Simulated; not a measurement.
The numbers below are computed, except where a source is named.
Lr63+, 40 electrons, occupied as [Kr] 4d4 (the NIST ground configuration). Code: a radial shooting solver on a logarithmic mesh with Libxc functionals. Model: scalar-relativistic Kohn-Sham, PBE, spin-unpolarised, spherical densities, point nucleus.

Radial electron density D(r) = 4 pi r^2 rho(r):

r (bohr),D(r) (e/bohr)
0.0005514,21.19
0.0006217,24.45
0.0006953,27.89
0.000784,32.05
0.0008839,36.74
0.0009966,42.00
0.001124,47.86
0.001257,53.90
0.001417,60.99
0.001598,68.71
0.001802,77.03
0.002031,85.87
0.002272,94.50
0.002562,104.0
0.002888,113.6
0.003256,123.0
0.003642,131.3
0.004107,139.3
0.00463,146.2
0.005221,151.4
0.005886,154.6
0.006584,155.7
0.007423,154.7
0.00837,151.6
0.009437,147.0
0.01064,141.7
0.0119,137.2
0.01342,134.0
0.01513,134.1
0.01706,138.4
0.01923,147.5
0.02151,159.9
0.02426,175.6
0.02735,191.2
0.03083,203.2
0.03477,208.3
0.03889,205.3
0.04384,194.4
0.04943,178.9
0.05574,164.7
0.06284,157.6
0.07029,160.5
0.07925,172.1
0.08936,185.7
0.1007,191.5
0.1136,181.9
0.1271,158.4
0.1433,124.9
0.1615,94.75
0.1821,77.03
0.2037,72.41
0.2297,73.06
0.259,69.92
0.292,58.15
0.3292,40.32
0.3682,23.86
0.4151,11.00
0.4681,4.004
0.5278,1.124
0.595,0.2371
0.6656,0.04169
0.7504,0.004617
0.8461,0.0003469

D(r) has 4 maxima, at r = 0.00664, 0.0353, 0.0999, 0.232 bohr, and minima at 0.0143, 0.0644, 0.207 bohr, inside which lie 1.81, 10.72, 29.69 electrons.

Time and hardware: the calculation behind this took 0.11 s of wall time on one thread (processor not recorded).
